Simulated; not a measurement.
`FC1(Br)BO1` + NH₃ → `NC1(F)BO1` + HBr  (substitution at a C–Br bond)

Program: an electronic-structure code. Geometries: PBE0-D4/def2-TZVP. ΔE: electronic, gas phase. CCSD(T)/CBS is the MP2 limit (def2-TZVPP, def2-QZVPP) plus CCSD(T) − MP2 in def2-TZVPP, frozen cores. This one scheme is used for every species. Functionals use def2-TZVPP. B3LYP here is the variant with VWN-RPA as its local correlation; programs differ in this. HSE06 is defined as in plane-wave codes. For Br outer-core shells are correlated without core-valence functions, which leaves a few kJ/mol of doubt a bond. Scalar relativity is left out up to krypton. Each species was taken in one conformer, which may not be the lowest.

| level | ΔE (kJ/mol) | difference from CCSD(T)/CBS |
| --- | --- | --- |
| LDA (SPW92) | -41.6 | -12.0 |
| PBE-D4 | -28.4 | 1.2 |
| revPBE-D4 | -26.8 | 2.8 |
| BLYP-D4 | -26.6 | 3.0 |
| r2SCAN-D4 | -31.4 | -1.8 |
| B97M-V | -31.6 | -2.0 |
| PBE0-D4 | -34.4 | -4.8 |
| B3LYP-D4 | -32.3 | -2.7 |
| r2SCANh-D4 | -33.4 | -3.8 |
| r2SCAN0-D4 | -36.2 | -6.6 |
| HSE06-D4 | -34.0 | -4.4 |
| BHLYP-D4 | -38.2 | -8.6 |
| CAM-B3LYP-D4 | -39.9 | -10.3 |
| ωB97X-V | -36.7 | -7.1 |
| ωB97M-V | -35.4 | -5.8 |
| B2PLYP | -32.5 | -2.9 |
| PBE-QIDH | -35.5 | -5.9 |
| BLYP | -28.7 | 0.9 |
| r2SCAN | -31.5 | -1.9 |
| B3LYP | -34.4 | -4.8 |
| r2SCANh | -33.5 | -3.9 |
| r2SCAN0 | -36.4 | -6.8 |
| HSE06 | -35.0 | -5.4 |
| BHLYP | -41.2 | -11.6 |
| CAM-B3LYP | -41.1 | -11.5 |
| LC-ωPBE | -41.7 | -12.1 |
| RPA@PBE/def2-TZVPP | -30.7 | -1.1 |
| HF/def2-SVP | -71.4 | -41.8 |
| MP2/def2-SVP | -56.9 | -27.3 |
| CCSD/def2-SVP | -63.0 | -33.4 |
| CCSD(T)/def2-SVP | -60.7 | -31.1 |
| HF/def2-TZVPP | -46.7 | -17.1 |
| MP2/def2-TZVPP | -27.8 | 1.8 |
| SCS-MP2/def2-TZVPP | -29.1 | 0.5 |
| CCSD/def2-TZVPP | -35.5 | -5.9 |
| CCSD(T)/def2-TZVPP | -32.5 | -2.9 |
| HF/def2-QZVPP | -46.2 | -16.6 |
| MP2/def2-QZVPP | -25.9 | 3.7 |
| SCS-MP2/def2-QZVPP | -27.6 | 2.0 |
| CCSD/CBS(def2) | -32.6 | -3.0 |
| CCSD(T)/CBS | -29.6 | 0 |

Largest T1 diagnostic among the species: 0.015.

In def2-TZVPP, CCSD(T) changes the Hartree–Fock value by +14.3 kJ/mol (the triples alone add +3.0 kJ/mol) and MP2 changes it by +19.0 kJ/mol. From r2SCAN to r2SCAN0 (25 % exact exchange), in def2-TZVPP and without D4, ΔE moves by −4.9 kJ/mol.

CCSD(T)/CBS has its own doubt, a few kJ/mol and more with outer-core shells, so smaller differences from it don't rank the levels.

Wall-clock times of runs on species here (2 to 8 atoms): revPBE-D4/def2-TZVPP single point (4 runs), 0.56 to 2.4 s each; PBE-D4/def2-TZVPP single point (4 runs), 0.55 to 2.9 s each; B3LYP-D4/def2-TZVPP single point (4 runs), 0.55 to 5 s each; r2SCANh-D4/def2-TZVPP single point (4 runs), 0.85 to 6.5 s each; CCSD(T)/def2-QZVPP single point (2 runs), 6.5 to 10 s each; PBE0-D4/def2-TZVP vibrational analysis (4 runs), 3.5 s to 2.2 min each. They ran on 2 threads of various AMD EPYC and Arm Neoverse processors. The hosts were shared, so the times are rough. The program was a development build.
